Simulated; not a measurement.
Reaction (ligand exchange at a Ga–C bond): `B/C=[CH]\[GaH][SiH3]` + H₂S → `[SiH3][GaH][SH]` + `BC=C`

Program: an electronic-structure code. Geometries: PBE0-D4/def2-TZVP. ΔE: electronic, gas phase. CBS: MP2 limit from def2 TZ/QZ plus the TZ coupled-cluster correction, frozen cores. This one scheme is used for every species. DFT in def2-TZVPP. B3LYP here is the variant with VWN-RPA as its local correlation; programs differ in this. For Ga outer-core shells are correlated without core-valence functions, which leaves a few kJ/mol of doubt a bond. Scalar relativity is left out up to krypton. Each species was taken in one conformer, which may not be the lowest.

Question: Is it downhill or uphill in electronic energy at CCSD(T)/CBS, and by how much? (An estimate is asked.)

Answer: The calculation gave: Downhill: ΔE = -104.2 kJ/mol.

Question: What do these levels give: PBE-D4, r2SCAN-D4, r2SCAN, PBE0, B3LYP, HF/def2-TZVPP, SCS-MP2/def2-TZVPP, CCSD(T)/def2-TZVPP, MP2/def2-QZVPP, SCS-MP2/def2-QZVPP, HF/CBS(def2), MP2/CBS(def2)? (Best estimate.)

Answer: the program gave: PBE-D4 -102.6, r2SCAN-D4 -106.1, r2SCAN -107.7, PBE0 -109.2, B3LYP -116.7, HF/def2-TZVPP -128.0, SCS-MP2/def2-TZVPP -104.2, CCSD(T)/def2-TZVPP -99.7, MP2/def2-QZVPP -104.0, SCS-MP2/def2-QZVPP -106.8, HF/CBS(def2) -127.7, MP2/CBS(def2) -105.9 kJ/mol.

Largest T1 diagnostic among the species: 0.014.

The D4 term adds +7.7 kJ/mol with B3LYP and +4.4 kJ/mol with PBE0; it sums over pairs of atoms, weighted by their polarisabilities, and B3LYP, whose exchange is more repulsive, gets the larger term. In def2-TZVPP, CCSD(T) changes the Hartree–Fock value by +28.2 kJ/mol (the triples alone add +3.3 kJ/mol) and MP2 changes it by +26.5 kJ/mol.

Wall times of runs on species here (3 to 13 atoms): PBE-D4/def2-TZVPP single point (4 runs), 0.2 to 6 s each on 2 threads, plus one NVIDIA H100 GPU for one of the runs; PBE0-D4/def2-TZVP vibrational analysis (3 runs), 2.9 s to 2.4 min each on 2 threads. They ran on AMD EPYC 7R13 or Intel Xeon Platinum 8259CL (where recorded). Some hosts and some GPUs were shared with other jobs. The program was a development build.
